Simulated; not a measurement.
Computed with an electronic-structure code on PBE0-D4/def2-TZVP structures; ΔE is electronic, products minus reactants. CCSD(T)/CBS adds triple-zeta CCSD(T) − MP2 to the extrapolated MP2 energy (def2 sets, frozen cores). def2 core potentials past Kr. For Zr outer-core shells are correlated without core-valence functions, which leaves a few kJ/mol of doubt a bond. Each species was taken in one conformer, which may not be the lowest.

Reaction (substitution at a C–B bond): `CC(C)B(N)C(C)C` + `[NH2][Zr]([F])([F])[F]` → `CC(C)[NH][Zr]([F])([F])[F]` + `CC(C)BN`

`CC(C)B(N)C(C)C`:

```xyz
24

C    -0.894    0.452    2.270
C    -0.552   -0.319    0.998
C    -1.686   -1.289    0.649
B    -0.238    0.609   -0.255
N    -0.989    1.771   -0.454
C     0.925    0.269   -1.281
C     2.270    0.579   -0.616
C     0.904   -1.175   -1.772
H    -1.814    1.035    2.152
H    -1.062   -0.227    3.113
H    -0.099    1.146    2.554
H     0.341   -0.924    1.206
H    -1.888   -1.973    1.479
H    -2.612   -0.746    0.438
H    -1.455   -1.895   -0.230
H    -0.858    2.374   -1.249
H    -1.701    2.091    0.180
H     0.832    0.925   -2.158
H     2.340    1.624   -0.302
H     2.422   -0.042    0.273
H     3.102    0.378   -1.298
H     0.994   -1.878   -0.938
H    -0.020   -1.413   -2.306
H     1.739   -1.373   -2.452
```

`[NH2][Zr]([F])([F])[F]`:

Z-matrix (Å, degrees):
```
Zr
F 1 1.905
F 1 1.903 2 114.1
N 1 2.016 2 108.4 3 119.8
F 1 1.909 2 107.2 3 -121.9
H 4 1.012 1 125.3 2 -141.1
H 4 1.011 1 125.9 2 39.6
```

`CC(C)[NH][Zr]([F])([F])[F]`:

Z-matrix (Å, degrees):
```
Zr
F 1 1.904
N 1 2.013 2 105.9
F 1 1.914 2 111.9 3 -119.5
F 1 1.914 2 111.8 3 119.5
C 1 3.211 2 155.0 3 0.1
C 1 3.134 2 127.3 3 0.4
H 1 2.670 2 86.7 3 0.3
H 6 1.091 3 145.4 1 178.5
H 6 1.095 1 69.9 2 -120.6
H 6 1.096 1 71.4 2 120.0
C 7 1.520 1 124.0 2 71.9
H 7 1.100 1 120.7 2 -75.4
H 12 1.093 7 110.9 1 151.2
H 12 1.093 7 110.3 1 30.9
H 12 1.093 7 111.0 1 -88.9
```

`CC(C)BN`:

Z-matrix (Å, degrees):
```
C
C 1 1.529
H 1 1.093 2 112.0
H 1 1.094 2 110.8 3 120.0
H 1 1.095 2 111.2 3 -120.5
C 2 1.529 1 110.3 3 177.4
B 2 1.576 1 110.3 3 -60.5
H 2 1.099 1 108.1 3 59.5
H 6 1.093 2 112.0 1 -177.4
H 6 1.094 2 110.8 1 62.6
H 6 1.095 2 111.2 1 -56.9
N 7 1.390 2 122.3 1 119.1
H 7 1.204 2 120.2 1 -60.9
H 12 1.005 7 123.3 2 179.9
H 12 1.007 7 123.0 2 -0.1
```

```json
{"species": "`CC(C)B(N)C(C)C`", "HF/def2-TZVPP energy (Eh)": "-315.83532"}
{"species": "`[NH2][Zr]([F])([F])[F]`", "HF/def2-TZVPP energy (Eh)": "-400.92998"}
{"species": "`CC(C)[NH][Zr]([F])([F])[F]`", "HF/def2-TZVPP energy (Eh)": "-518.06758"}
{"species": "`CC(C)BN`", "HF/def2-TZVPP energy (Eh)": "-198.68550"}
```

(1) Work out ΔE.

Largest T1 diagnostic among the species: 0.017.

Results:

(1) ΔE = (-518.06758) + (-198.68550) − (-315.83532) − (-400.92998) = 0.01222 Eh = +32.1 kJ/mol. CCSD(T)/CBS gives +38.7 kJ/mol.

At CCSD(T), def2-SVP lies −15.4 kJ/mol from the extrapolated value and def2-TZVPP −2.2 kJ/mol. Leaving LDA and LC-ωPBE aside and taking each functional with its dispersion term where it has one, the values, not all of them listed here, spread over 7.9 kJ/mol, from B2PLYP to revPBE-D4. The D4 term adds +5.4 kJ/mol with B3LYP and +3.8 kJ/mol with PBE0; it sums over pairs of atoms, weighted by their polarisabilities, and B3LYP, whose exchange is more repulsive, gets the larger term.

B3LYP here is the variant with VWN-RPA as its local correlation; programs differ in this.

Wall times of runs on species here (7 to 24 atoms): revPBE-D4/def2-TZVPP single point (4 runs), 1.4 to 9.6 s each on 2 to 4 threads, plus one NVIDIA H100 GPU for 2 of the runs; PBE-D4/def2-TZVPP single point (4 runs), 1.7 to 7.1 s each on 2 to 4 threads, plus one NVIDIA H100 GPU for 2 of the runs; LC-wPBE/def2-TZVPP single point (3 runs), 1.8 to 6.5 s each on 2 to 4 threads, plus one NVIDIA H100 GPU for 2 of the runs; CCSD(T)/def2-SVP single point (4 runs), 4 to 9 s each on 2 to 4 threads, plus one NVIDIA H100 GPU for 2 of the runs; CCSD(T)/def2-TZVPP single point (4 runs), 25 s to 14 min each on 2 to 4 threads, plus one NVIDIA H100 GPU for 2 of the runs; PBE0-D4/def2-TZVP vibrational analysis (2 runs), 58 s to 3.7 min each on 4 threads. They ran on various AMD EPYC and Arm Neoverse processors (where recorded). Some hosts and some GPUs were shared with other jobs. The program was a development build.
